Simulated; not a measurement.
C7H12O2 (`C=CC(=O)OCCCC`), relaxed with RKS PBE-D4/def2-SVP from a rough embedded geometry. The force threshold is 0.03 eV/Å; the program also tests the step.

Total charge 0; spin multiplicity 1.

Start:

```xyz
21

C    -3.066    0.494    2.607
C    -1.807    0.660    2.079
C    -1.037   -0.475    1.460
O    -1.423   -1.531    1.413
O     0.122    0.063    1.029
C     1.026   -0.868    0.381
C     0.663   -1.008   -1.096
C     0.629    0.309   -1.869
C     1.983    1.022   -1.977
H    -3.571    1.272    3.044
H    -3.467   -0.537    2.577
H    -1.341    1.672    2.085
H     2.061   -0.534    0.490
H     1.008   -1.851    0.867
H     1.370   -1.721   -1.574
H    -0.287   -1.487   -1.192
H     0.333    0.061   -2.909
H    -0.117    0.945   -1.492
H     2.736    0.349   -2.342
H     2.289    1.323   -0.980
H     1.898    1.841   -2.599
```

(1) How much energy does the relaxation release, and in how many steps? (Estimate.)

(2) Which bonds change most? (An estimate is asked.)

(3) Give the relaxed structure. (Best estimate.)

Answers

(1) The program gave: 22.48 kcal/mol, in 9 steps, 3 of them rejected.

(2) The program gave: C3–O4 from 1.125 to 1.220 Å; C9–H21 from 1.033 to 1.109 Å; C1–H10 from 1.025 to 1.100 Å; C8–H18 from 1.051 to 1.111 Å.

(3) The calculation gave: 
```xyz
21

C    -3.039    0.462    2.627
C    -1.822    0.699    2.106
C    -1.038   -0.399    1.476
O    -1.394   -1.562    1.380
O     0.153    0.074    1.019
C     1.011   -0.884    0.362
C     0.661   -1.035   -1.117
C     0.649    0.275   -1.918
C     1.995    1.002   -1.971
H    -3.634    1.258    3.098
H    -3.459   -0.557    2.586
H    -1.358    1.698    2.120
H     2.035   -0.486    0.504
H     0.922   -1.860    0.880
H     1.399   -1.742   -1.557
H    -0.328   -1.534   -1.191
H     0.310    0.048   -2.952
H    -0.121    0.951   -1.489
H     2.795    0.347   -2.376
H     2.321    1.344   -0.967
H     1.943    1.900   -2.618
```
